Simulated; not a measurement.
Consider the redistribution: `N[SiH](F)CO` + `N[SiH2]C[SiH](N)F` → `N[Si@H](F)C[Si@@H](N)F` + `N[SiH2]CO`.

Gas-phase electronic energies from the program, PBE0-D4/def2-TZVP geometries. CCSD(T)/CBS adds triple-zeta CCSD(T) − MP2 to the extrapolated MP2 energy (def2 sets, frozen cores). DFT in def2-TZVPP. B3LYP here is the variant with VWN-RPA as its local correlation; programs differ in this. One conformer a species, not always the lowest.

```
             level  ΔE (kJ/mol)  difference from CCSD(T)/CBS
            PBE-D4         -7.9                         -4.7
         r2SCAN-D4         -7.0                         -3.8
           PBE0-D4         -5.7                         -2.5
          B3LYP-D4         -3.9                         -0.7
           ωB97X-V         -4.5                         -1.3
           ωB97M-V         -5.5                         -2.3
            B2PLYP         -2.9                          0.3
    MP2/def2-TZVPP         -3.0                          0.2
SCS-MP2/def2-TZVPP         -1.8                          1.4
   CCSD/def2-TZVPP         -2.1                          1.1
CCSD(T)/def2-TZVPP         -3.3                         -0.1
     HF/def2-QZVPP          3.2                          6.4
SCS-MP2/def2-QZVPP         -1.5                          1.7
      HF/CBS(def2)          3.2                          6.4
     MP2/CBS(def2)         -2.8                          0.4
    CCSD/CBS(def2)         -1.9                          1.3
       CCSD(T)/CBS         -3.2                            0
```

Largest T1 diagnostic among the species: 0.011.

In def2-TZVPP, CCSD(T) changes the Hartree–Fock value by −6.1 kJ/mol (the triples alone add −1.3 kJ/mol) and MP2 changes it by −5.8 kJ/mol.

CCSD(T)/CBS has its own doubt, a few kJ/mol and more with outer-core shells, so smaller differences from it don't rank the levels.

Wall-clock times of runs on species here (11 to 15 atoms): PBE-D4/def2-TZVPP single point (4 runs), 1.2 to 33 s each on 2 to 4 threads, plus one NVIDIA H100 GPU for 2 of the runs; PBE0-D4/def2-TZVP vibrational analysis (2 runs), 67 s to 3.1 min each on 2 to 4 threads. They ran on various AMD EPYC and Arm Neoverse processors. The hosts and some GPUs were shared with other jobs. The program was a development build.
